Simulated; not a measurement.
Input (r2SCAN/def2-TZVP):

Input:
```yaml
crystal:
  periodic: [false, false, false]
  atoms:
    - {symbol: W, position_ang: [-0.00017704, 0.00002192, -0.02491765]}
    - {symbol: H, position_ang: [1.44210201, 0.00689977, 0.91176014]}
    - {symbol: H, position_ang: [-1.42900082, -0.00852219, 0.93214613]}
basis:
  gaussian:
    orbitals: def2-TZVP
hamiltonian:
  xc: {name: r2SCAN}
magnetization: {spin_polarized: true, initial_magnetization: 4}
relax: {f_tol: 0.003, max_steps: 100}
```

End of the output:

```
reference -1855.59310160 eV, -68.1917887176 hartree; 10, 6 occupied and 42, 46 virtual orbitals, 412 factors
relax step   1: F+E_penalty+E_count = -1855.59308597 eV  Δ(F+E_penalty+E_count) = +0.000e0 eV  max|allowed force component| = 8.837e-2 eV/Å  Δτ_max = 0.0000 Å  (31 SCF iters, accepted)
these checks for a lower state are left out or cut short: starts, cluster_reference, orbital_swaps, neighbouring_geometries, increment
integrals: 0.01 GiB planned
412 factors; their error is unknown
mean field: 0.17 GiB planned
mean field -1855.59322711 eV, -68.1917933300 hartree, gradient 2.1e-5 eV, S^2 6.038403; 0 other end points of the search recorded, 0 dependent functions left out
the calculation of the forces begins
reference -1855.59324276 eV, -68.1917939053 hartree; 10, 6 occupied and 42, 46 virtual orbitals, 412 factors
relax step   2: F+E_penalty+E_count = -1855.59322711 eV  Δ(F+E_penalty+E_count) = -1.411e-4 eV  max|allowed force component| = 7.129e-2 eV/Å  Δτ_max = 0.0082 Å  (33 SCF iters, accepted)
these checks for a lower state are left out or cut short: starts, cluster_reference, orbital_swaps, neighbouring_geometries, increment
integrals: 0.01 GiB planned
412 factors; their error is unknown
mean field: 0.17 GiB planned
mean field evaluation 32: about -1855.5934 eV, gradient 2.3e-5 eV
mean field -1855.59344864 eV, -68.1918014711 hartree, gradient 2.3e-5 eV, S^2 6.038745; 0 other end points of the search recorded, 0 dependent functions left out
the calculation of the forces begins
reference -1855.59346428 eV, -68.1918020460 hartree; 10, 6 occupied and 42, 46 virtual orbitals, 412 factors
relax step   3: F+E_penalty+E_count = -1855.59344864 eV  Δ(F+E_penalty+E_count) = -2.215e-4 eV  max|allowed force component| = 5.804e-4 eV/Å  Δτ_max = 0.0045 Å  (33 SCF iters, accepted)
integrals: 0.01 GiB planned
412 factors; their error is unknown
mean field: 0.17 GiB planned
mean field -1855.59344864 eV, -68.1918014711 hartree, gradient 2.3e-5 eV, S^2 6.038745; 1 other end points of the search recorded, 0 dependent functions left out
the calculation of the forces begins
reference -1855.59346428 eV, -68.1918020460 hartree; 10, 6 occupied and 42, 46 virtual orbitals, 412 factors
Total energy: -1855.59346428 eV, -68.1918020460 hartree
Atom 0 at    -0.000150     0.000019    -0.021163 Å, force    -0.000004     0.000001    -0.000580 eV/Å
Atom 1 at     1.439955     0.006890     0.909898 Å, force    -0.000476    -0.000003     0.000294 eV/Å
Atom 2 at    -1.426881    -0.008509     0.930254 Å, force     0.000480     0.000002     0.000287 eV/Å
Dipole moment:    -0.003139     0.000389    -0.441841 e Å
```

The spin state was set by rule; other spins were not relaxed.
